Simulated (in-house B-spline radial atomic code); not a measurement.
Orbital energies and mean radii along the 79-electron series, configuration [Xe] 4f14 5d10 5f1. The effective charge is n√(-2ε), a non-relativistic measure. Computed with an all-electron radial atomic-structure program (B-spline basis): non-relativistic Hartree-Fock, average of the configuration, point nuclei.

For ions that NIST doesn't list, the configuration is carried over from the isoelectronic series.

This level leaves out relativity, spin-orbit splitting included, which matters for heavy ions.

```tsv
ion	Z	energy of 5s (Eh)	mean radius of 5s (bohr)	energy of 4f (Eh)	mean radius of 4f (bohr)	effective charge of 5s
Lr24+	103	-34.437	0.60722	-49.411	0.28306	41.495
Rf25+	104	-36.276	0.59698	-52.154	0.27844	42.589
Db26+	105	-38.158	0.5871	-54.963	0.27398	43.679
Sg27+	106	-40.081	0.57755	-57.837	0.26967	44.766
Bh28+	107	-42.046	0.56832	-60.776	0.26549	45.851
Hs29+	108	-44.052	0.5594	-63.78	0.26145	46.932
Mt30+	109	-46.1	0.55076	-66.848	0.25754	48.011
Ds31+	110	-48.19	0.54239	-69.982	0.25374	49.087
```

Problem. How does the screening of 5s change?

Solution. Z less the effective charge goes from 61.50 at Z = 103 to 60.91 at Z = 110.

Cost: 8 timed runs behind this needed 0.07 to 0.13 s of wall time each (median 0.12 s), on one thread (processor not recorded).
